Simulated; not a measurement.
Reaction (ligand exchange at the Al–Te bond): `[CH3][Al]([CH3])[TeH]` + `O=C/C=C\O` → `[CH3][Al-]1([CH3])[O]C=CC=[O+]1` + H₂Te

Gas-phase electronic energies from the program, PBE0-D4/def2-TZVP geometries. CCSD(T)/CBS adds triple-zeta CCSD(T) − MP2 to the extrapolated MP2 energy (def2 sets, frozen cores). Elements past krypton have def2 core potentials. For Te outer-core shells are correlated without core-valence functions, which leaves a few kJ/mol of doubt a bond. Each species was taken in one conformer, which may not be the lowest.

```tsv
species	CCSD/def2-SVP energy (Eh)
`[CH3][Al]([CH3])[TeH]`	-589.16879
`O=C/C=C\O`	-266.21730
`[CH3][Al-]1([CH3])[O]C=CC=[O+]1`	-587.14863
H₂Te	-268.29174
```

(1) Work out ΔE.

Largest T1 diagnostic among the species: 0.018.

Answers

(1) ΔE = (-587.14863) + (-268.29174) − (-589.16879) − (-266.21730) = -0.05428 Eh = -142.5 kJ/mol. CCSD(T)/CBS gives -125.4 kJ/mol.

The D4 term adds −8.4 kJ/mol with B3LYP and −5.0 kJ/mol with PBE0; it sums over pairs of atoms, weighted by their polarisabilities, and B3LYP, whose exchange is more repulsive, gets the larger term. From r2SCAN to r2SCAN0 (25 % exact exchange), in def2-TZVPP and without D4, ΔE moves by −3.1 kJ/mol. In def2-TZVPP, CCSD(T) changes the Hartree–Fock value by +23.2 kJ/mol (the triples alone add +4.8 kJ/mol) and MP2 changes it by +32.0 kJ/mol.

B3LYP here is the variant with VWN-RPA as its local correlation; programs differ in this.

Wall-clock times of runs on species here (3 to 17 atoms): PBE0-D4/def2-TZVPP single point (4 runs), 0.25 to 3 s each on 2 to 4 threads, plus one NVIDIA H100 GPU for one of the runs; PBE0-D4/def2-TZVP vibrational analysis (3 runs), 1.5 s to 2.5 min each on 2 to 4 threads. They ran on AMD EPYC 7R13 or Arm Neoverse V1 (where recorded). Some hosts and some GPUs were shared, so the times are rough. The program was a development build.
